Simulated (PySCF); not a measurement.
## Electronic absorption of [C5H6NO2S]-

Compound: C5H6NO2S (charge -1).
SMILES with atom numbers: `[CH2:1]=[N:2]/[C:3](=[CH:4]\[C:5](=[O:6])[S-:7])[O:8][CH3:9]` (hydrogens: H10, H11 on C1; H12 on C4; H13, H14, H15 on C9)

Computed with PySCF 2.14.0, density-fitted response routines, TDDFT wB97X-D/def2-SVPD, vertical, gas phase, core orbitals frozen in the response. One conformer (not necessarily the lowest) at the GFN2-xTB geometry, without solvent, vibrations or thermal averaging. Torsions of this conformer, `[CH2:1]=[N:2]/[C:3](=[CH:4]\[C:5](=[O:6])[S-:7])[O:8][CH3:9]`: C1–N2–C3–C4 -145°, C3–C4–C5–O6 -171°, N2–C3–O8–C9 170°.

Task: List the vertical singlet excitations with oscillator strengths and describe the spectrum.

Result: 

```tsv
state	E (eV)	λ (nm)	f	|μ| (D)	main configurations (H = HOMO, L = LUMO)
S1	2.45	505.4	0.051	2.35	H→L (84%)
S2	3.38	366.9	0.024	1.36	H-1→L (90%)
S3	3.48	356.0	0.027	1.42	H→L+2 (51%), H→L+3 (31%)
S4	4.12	300.6	0.0039	0.50	H-2→L (68%), H-2→L+3 (12%), H-2→L+2 (8%)
S5	4.29	289.0	0.010	0.79	H-3→L (26%), H→L+3 (20%), H→L+2 (20%)
S6	4.52	274.1	0.106	2.48	H→L+1 (44%), H-3→L (21%), H→L+4 (11%)
S7	4.57	271.3	0.169	3.12	H→L+3 (30%), H-3→L (26%), H→L+4 (17%)
S8	4.83	256.9	0.100	2.34	H-1→L+2 (54%), H-1→L+3 (33%)
```

Triplets (Tamm–Dancoff): T1 1.40 eV, H→L (94%); T2 2.90 eV, H-1→L (86%); T3 3.12 eV, H→L+2 (43%), H→L+3 (36%), H-3→L (10%).

The lowest singlet lies at 2.45 eV (505 nm, visible) and is of moderate strength; its leading configuration is HOMO→LUMO (84%). The most intense listed level is S7 at 4.57 eV (271 nm, f = 0.169), 2.12 eV above S1. Löwdin shares by element: HOMO sulfur 54%, carbon 12% or more, nitrogen 12%, oxygen 7% or more; LUMO carbon 30% or more, nitrogen 22%, sulfur 18% (atoms not listed hold the other 30%). Of the 8 states listed, 7 reach f = 0.01 and none stays under 0.0005. Weighted by f, the mean energy of these states is 4.26 eV. The listed states span 2.37 eV, and the widest gap between neighbours is 0.93 eV (S1 to S2). S1 lies in the visible range (380 to 750 nm), at 505 nm, f = 0.051; light of that wavelength is green, and its complementary colour is purple; a Tamm–Dancoff triplet lies at 427 nm, without intensity as long as spin–orbit coupling is left out. No detachment energy is given for this anion; states above it aren't bound, and a finite basis only mimics them. Only the lowest 8 singlets were computed, as vertical energies without vibronic structure.

Hardware: one thread of an Arm Neoverse V1, no GPU (shared host). Cost: 69 s of wall time, 1.1 GiB resident at most.
